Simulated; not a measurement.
Ideal-gas functions of CH3FGeO (`[F][GeH]1[CH2][O]1`) at 400 K and 1 bar, from a frequency run at PBE0-D4/def2-TZVP.

Molar mass 122.64 g/mol, point group C1 (symmetry number 1), electronic degeneracy 1, moments of inertia 44.168, 123.666, 133.228 u Å². Harmonic wavenumbers (cm⁻¹, unscaled): 202, 219, 429, 647, 655, 696, 738, 782, 1012, 1117, 1138, 1471, 2234, 3082, 3168.

Use S(trans) = R[1.5 ln M + 2.5 ln T − 1.1517]; rotational temperatures θ = 24.2544 K / I; S(rot) = R[ln(√π/σ · √(T³/θAθBθC)) + 1.5]; for each mode x = 1.438777 ν̃/T, S = R[x/(eˣ − 1) − ln(1 − e⁻ˣ)] and H = RT x/(eˣ − 1); 1 cm⁻¹ = 0.0119627 kJ/mol; R = 8.31446 J/(mol·K).

Question: By hand: the entropy, in J/(mol·K).

Answer: Translation 174.9. Rotation: θ = 0.5491, 0.1961, 0.1821 K, giving 108.3. Vibration, mode by mode: 11.15, 10.51, 5.49, 2.95, 2.88, 2.56, 2.28, 2.01, 1.04, 0.76, 0.72, 0.26, 0.02, 0.00, 0.00, in all 42.6. Electronic 0.0. Sum 325.8 J/(mol·K).

Question: By hand: H − E and G − E in kJ/mol, counted from the electronic energy.

Answer: Zero-point energy ½ × 17590 × 0.0119627 = 105.2; thermal vibration 10.4; translation, rotation and pV give 4 RT = 13.3. H − E = 128.9 kJ/mol, and G − E = 128.9 − 400 × 325.8/1000 = -1.4 kJ/mol.

Vibration gives 13 % of the entropy. The sum counts one conformer and one mirror image; others add a mixing term.

Wall-clock times of runs on this molecule (7 atoms): PBE0-D4/def2-TZVP relaxation, 32 s; PBE0-D4/def2-TZVP vibrational analysis, 1.8 min. They ran on 2 threads of Arm Neoverse V1. The hosts were shared, and the program was a development build.
